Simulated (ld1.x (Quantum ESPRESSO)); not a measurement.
## Building the TM potential for Cd (Z = 48) (PBE, fully relativistic).

ld1.x (Quantum ESPRESSO) 7.5 input, shortened:

```
&input
   title='Cd', zed=48., rel=2, dft='PBE', iswitch=3,
   config='[Kr] 4d10 4f-2 5s2 5p0', rel_dist='average'
 /
 &inputp
   pseudotype=2, tm=.true., lloc=0,
   nlcc=.false.
 /
4
4P  2  1   6.00   0.00  1.05  1.05  0.0
4D  3  2  10.00   0.00  1.30  1.30  0.0
4F  4  3  -2.00   0.20  1.10  1.10  0.0
4S  1  0   2.00   0.00  1.40  1.40  0.0
 &test
   configts(1)='4s2 4p6 4d10 5s2 5p0'
 /
```

Open shells are filled in proportion to 2j + 1 (rel_dist='average').

Occupied shells without a wave of their own: 5s. They enter only through the test configuration that unscreens the potential.

Calculated quality:

- Ghost test: no extra level below or beside the all-electron valence levels (p1/2, p3/2, d3/2, d5/2, f5/2, f7/2, s tested) (spherical-Bessel basis up to 400 Ry, 20 bohr box)
- Largest excitation error: -7466 meV (all-electron minus pseudo) for 4s2 4p6 4d9 5s0 5p0, out of 7 test configurations

The potential misses its own reference levels by up to 1.7 eV, so it is not fit for use.

Generation and tests took about 3.9 s on one core of a shared server CPU.
